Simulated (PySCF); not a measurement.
**Exercise with solution: chemical shift, span and skew from a shielding tensor**

Al(H)2(Cl)(OMe2) (C2H8AlClO), SMILES COC.[AlH2][Cl] (of its parts, which are bonded in the computed structure), neutral, multiplicity 1. Atoms are numbered in the order given.

```xyz
13

Al    -0.3251     0.3749     1.0303
H      0.9221     0.2282     2.0101
H     -1.7831    -0.0542     1.4934
Cl    -0.2028     2.0551    -0.3027
C      1.1675    -0.9778    -1.1379
O      0.0409    -1.0758    -0.2600
C     -0.3132    -2.4104     0.1050
H      0.9655    -1.5630    -2.0480
H      1.2790     0.0839    -1.3890
H      2.0723    -1.3529    -0.6324
H      0.5119    -2.8855     0.6609
H     -0.5400    -2.9876    -0.8046
H     -1.2070    -2.3440     0.7383
```

Coordinates come from a ωB97X-D3(BJ)/def2-SVP optimisation. The structure was generated by enumeration; whether it is a known compound was not checked.

GIAO shieldings from PySCF with PBE0/pcSseg-1, non-relativistic, no solvent. The symmetric part of the tensor of C5 has the principal values 92.2, 95.2, 181.1 ppm. The same nucleus in TMS has σ = 186.3 ppm at this level (PySCF, at its B3LYP-D3(BJ)/def2-TZVP geometry). Without spin–orbit terms, shifts of atoms bonded to Cl or Br come out too high.

Question: Work out the isotropic shielding, the ¹³C shift against TMS, the span and the skew.

Answer: 
σ(iso) = (σ11 + σ22 + σ33)/3 = 122.8 ppm. δ = σ(ref) − σ(iso) = 186.3 − (122.8) = 63.5 ppm.
Span Ω = σ33 − σ11 = 88.9 ppm. Skew κ = 3(σ(iso) − σ22)/Ω = 0.93. Tumbling in solution averages the tensor to δ; in a static solid the shielding alone would spread this spin-1/2 line over Ω.
